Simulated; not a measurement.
A set of 12 reactions (redistribution), with CCSD(T)/CBS values in kJ/mol:

```json
{"reaction": "`[AlH2][NH][SiH3]` + `CO[SiH](N)N` → `N[SiH](N)O[SiH3]` + `C[NH][AlH2]`", "ΔE": "-66.4"}
{"reaction": "`[CH3][GeH]([CH3])[SiH3]` + `[CH3][GaH][F]` → `[CH3][GeH2][CH3]` + `[CH3][Ga]([F])[SiH3]`", "ΔE": "-5.6"}
{"reaction": "`CC[O][Ti]([F])([F])[F]` + `[NH2][InH][Cl]` → `[NH2][Ti]([F])([F])[F]` + `CC[O][InH][Cl]`", "ΔE": "57.4"}
{"reaction": "`NB[SeH]` + `C=C([SiH3])C(=O)S` → `C=C([SiH3])BN` + `O=C(S)[SeH]`", "ΔE": "61.0"}
{"reaction": "`[OH][GeH2][NH][SiH](O)F` + `O[SiH2]C[SiH](O)Cl` → `O[Si@H](Cl)C[Si@@H](O)F` + `O[SiH2][NH][GeH2][OH]`", "ΔE": "16.4"}
{"reaction": "`[AlH2][CH2][SiH2][SeH]` + `C[SiH2]BN` → `NB[SiH2][SeH]` + `C[SiH2][CH2][AlH2]`", "ΔE": "32.9"}
{"reaction": "`N#[C][Al]([F])[F]` + `[AlH2][Br]` → `[F][Al]([F])[Br]` + `N#[C][AlH2]`", "ΔE": "1.5"}
{"reaction": "`OC[B](Cl)[GeH3]` + `BN(C)C=C` → `B[N](C)[GeH3]` + `C=CB(Cl)CO`", "ΔE": "-56.6"}
{"reaction": "`F[SiH2][InH2]` + `C=C[SiH2]O` → `C=C[SiH2][SiH2]F` + `[OH][InH2]`", "ΔE": "69.2"}
{"reaction": "`S=CCB1C[SiH2]1` + `C[SiH2]Br` → `BrB1C[SiH2]1` + `C[SiH2]CC=S`", "ΔE": "25.2"}
{"reaction": "`[SiH3][O][Al]([SH])[SH]` + `[F][Sc]([Cl])[Cl]` → `[SH][Al]([SH])[Cl]` + `[F][Sc]([Cl])[O][SiH3]`", "ΔE": "4.0"}
{"reaction": "`[F][Y]([F])[Cl]` + `CC(C)[Si]F` → `[F][Y]([F])[F]` + `CC(C)[Si]Cl`", "ΔE": "32.1"}
```

Program: an electronic-structure code. Geometries: PBE0-D4/def2-TZVP. ΔE: electronic, gas phase. CCSD(T)/CBS is the MP2 limit (def2-TZVPP, def2-QZVPP) plus CCSD(T) − MP2 in def2-TZVPP, frozen cores. This one scheme is used for every species. Functionals use def2-TZVPP. B3LYP here is the variant with VWN-RPA as its local correlation; programs differ in this. def2 core potentials past Kr. For Br, Ga, Ge, In, Sc, Se, Ti, Y outer-core shells are correlated without core-valence functions, which leaves a few kJ/mol of doubt a bond. Scalar relativity is left out up to krypton. Each species was taken in one conformer, which may not be the lowest. Close contacts that the SMILES don't draw, and that count in the energies: Se···Al 2.70 Å in `[AlH2][CH2][SiH2][SeH]`.

**Question.** Give the mean, mean absolute and largest difference (level minus CCSD(T)/CBS, kJ/mol) for: PBE-D4, PBE0-D4, B3LYP-D4, B2PLYP, r2SCAN, HF/def2-TZVPP, MP2/def2-TZVPP, CCSD/def2-TZVPP, CCSD(T)/def2-TZVPP, HF/def2-QZVPP, MP2/def2-QZVPP, HF/CBS(def2), MP2/CBS(def2), CCSD/CBS(def2). (Estimate.)

**Answer.** The program gave:
```json
{"level": "PBE-D4", "mean": "-1.2", "mean absolute": "6.0", "largest": "17.3"}
{"level": "PBE0-D4", "mean": "1.5", "mean absolute": "3.3", "largest": "12.2"}
{"level": "B3LYP-D4", "mean": "-0.6", "mean absolute": "3.1", "largest": "-9.2"}
{"level": "B2PLYP", "mean": "0.2", "mean absolute": "3.0", "largest": "7.0"}
{"level": "r2SCAN", "mean": "0.9", "mean absolute": "2.9", "largest": "9.0"}
{"level": "HF/def2-TZVPP", "mean": "4.1", "mean absolute": "11.6", "largest": "26.2"}
{"level": "MP2/def2-TZVPP", "mean": "0.8", "mean absolute": "3.3", "largest": "8.6"}
{"level": "CCSD/def2-TZVPP", "mean": "1.7", "mean absolute": "3.5", "largest": "8.7"}
{"level": "CCSD(T)/def2-TZVPP", "mean": "1.1", "mean absolute": "2.6", "largest": "4.9"}
{"level": "HF/def2-QZVPP", "mean": "3.7", "mean absolute": "11.8", "largest": "25.1"}
{"level": "MP2/def2-QZVPP", "mean": "0.1", "mean absolute": "2.4", "largest": "-5.7"}
{"level": "HF/CBS(def2)", "mean": "3.7", "mean absolute": "11.8", "largest": "24.9"}
{"level": "MP2/CBS(def2)", "mean": "-0.3", "mean absolute": "2.3", "largest": "-5.0"}
{"level": "CCSD/CBS(def2)", "mean": "0.6", "mean absolute": "1.8", "largest": "4.8"}
```

The largest T1 diagnostic in the set is 0.024, for `[NH2][Ti]([F])([F])[F]` (customary mark 0.02).

CCSD(T)/CBS is a level of theory with its own doubt, and the functionals carry their triple-zeta basis error, so these figures describe this set and don't rank the functionals.

Wall-clock times of runs on species here (4 to 14 atoms): PBE-D4/def2-TZVPP single point (48 runs), 1 to 14 s each on 2 to 4 threads, plus one NVIDIA H100 GPU for 8 of the runs; PBE0-D4/def2-TZVPP single point (48 runs), 0.85 to 15 s each on 2 to 4 threads, plus one NVIDIA H100 GPU for 8 of the runs; CCSD(T)/def2-QZVPP single point (4 runs), 5 to 38 s each on 2 threads, plus one NVIDIA H100 GPU for 3 of the runs; MP2/def2-QZVPP single point (44 runs), 3.1 to 45 s each on 2 to 4 threads, plus one NVIDIA H100 GPU for 10 of the runs; CCSD(T)/def2-TZVPP single point (48 runs), 3.2 s to 10 min each on 2 to 4 threads, plus one NVIDIA H100 GPU for 11 of the runs; PBE0-D4/def2-TZVP vibrational analysis (35 runs), 23 s to 4.2 min each on 2 to 4 threads, plus one NVIDIA H100 GPU for 3 of the runs. They ran on various AMD EPYC, Arm Neoverse and Intel Xeon processors (where recorded). Some hosts and some GPUs were shared, and the program was a development build.
